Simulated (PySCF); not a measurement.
Isomers of C7H9OP, one GFN2-xTB conformer each. Single-point energies are computed at PBE0/pcSseg-1 (PySCF, gas phase, no added dispersion term), electronic only.

| SMILES | GFN2-xTB relative energy (kJ/mol) |
| --- | --- |
| COc1cpccc1C | 4.0 |
| Cc1occ(C2CC2)p1 | 18.4 |
| Cc1oc(C2CC2)cp1 | 16.9 |
| COc1ccc(C)cp1 | 0.0 |
| C#CP(C(C)=O)C1CC1 | 247.3 |
| C=CCPc1ccco1 | 75.0 |

Conformers: `[CH3:1][O:2][c:3]1[cH:4][p:5][cH:6][cH:7][c:8]1[CH3:9]` with C1–O2–C3–C4 0°; `[CH3:1][c:2]1[o:3][cH:4][c:5]([CH:6]2[CH2:7][CH2:8]2)[p:9]1` with C4–C5–C6–C7 143°; `[CH3:1][c:2]1[o:3][c:4]([CH:5]2[CH2:6][CH2:7]2)[cH:8][p:9]1` with O3–C4–C5–C6 -30°; `[CH3:1][O:2][c:3]1[cH:4][cH:5][c:6]([CH3:7])[cH:8][p:9]1` with C1–O2–C3–C4 180°; `[CH:1]#[C:2][P:3]([C:4]([CH3:5])=[O:6])[CH:7]1[CH2:8][CH2:9]1` with C2–P3–C4–C5 56°, C2–P3–C7–C8 -159°; `[CH2:1]=[CH:2][CH2:3][PH:4][c:5]1[cH:6][cH:7][cH:8][o:9]1` with C1–C2–C3–P4 -112°, C2–C3–P4–C5 169°, C3–P4–C5–C6 -110°.

**Question.** What does PBE0/pcSseg-1 give for the same structures?

**Answer.** 
```
           SMILES  PBE0/pcSseg-1 E (Eh)  PBE0/pcSseg-1 (kJ/mol)  GFN2-xTB (kJ/mol)  point group
      COc1cpccc1C            -688.12883                     0.0                4.0           Cs
    COc1ccc(C)cp1            -688.12477                    10.7                0.0            –
  Cc1oc(C2CC2)cp1            -688.10514                    62.2               16.9      near Cs
  Cc1occ(C2CC2)p1            -688.10003                    75.6               18.4      near Cs
     C=CCPc1ccco1            -688.08743                   108.7               75.0           C1
C#CP(C(C)=O)C1CC1            -688.03761                   239.5              247.3           C1
```

GFN2-xTB puts COc1ccc(C)cp1 lowest instead; measured from each level's own lowest isomer, the values differ by up to 57.2 kJ/mol (Cc1occ(C2CC2)p1: 18.4 against 75.6). As drawn, the lowest has an aromatic ring, which the highest lacks; the highest has a three-membered ring, a C=O bond and a C≡C bond, which the lowest lacks.

**Question.** Which frontier levels, dipoles and rotational constants go with these structures?

**Answer.** 
```csv
SMILES,"HOMO (eV, PBE0/pcSseg-1)",LUMO (eV),dipole (D),"A, B, C (MHz)"
COc1cpccc1C,-6.50,-1.24,2.06,"2056, 1248, 784.0"
COc1ccc(C)cp1,-6.42,-1.24,0.61,"3475, 925.9, 737.9"
Cc1oc(C2CC2)cp1,-6.12,-0.58,1.87,"2867, 963.6, 767.9"
Cc1occ(C2CC2)p1,-6.41,-0.66,0.92,"3654, 906.6, 773.8"
C=CCPc1ccco1,-6.27,-0.23,1.46,"3929, 652.5, 645.5"
C#CP(C(C)=O)C1CC1,-6.70,-0.91,1.75,"1857, 1192, 808.8"
```

Cost: 6 timed runs behind this (PBE0/pcSseg-1 NMR shielding; inputs of 18 atoms) took 29 s to 2.4 min of wall time each (median 1.7 min), on one thread of Arm Neoverse N1 or Intel Xeon 6975P-C (where recorded). Some hosts were shared, so the times are rough.
